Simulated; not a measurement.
The gradient vanishes at this geometry of CH5Si3 (charge +1) (point group Cs).

```xyz
9

C      0.3266    -0.1461     0.2089
Si    -0.0811    -1.1773     1.6260
Si     1.8862     0.3054    -0.3817
Si    -1.4535     0.0871    -0.1518
H      2.0927     1.1582    -1.5562
H      3.1043    -0.1610     0.2897
H     -2.0428     1.3928     0.1624
H     -2.0113    -0.6318    -1.3019
H     -1.8213    -0.8273     1.1047
```
Charge +1, spin multiplicity 1.

Question: A frequency calculation with frozen-core MP2/def2-TZVP, restricted follows. What does it show?

Answer: Minimum. Vibrational wavenumbers (cm⁻¹): 129, 137, 228, 314, 377, 480 (the lowest ones).
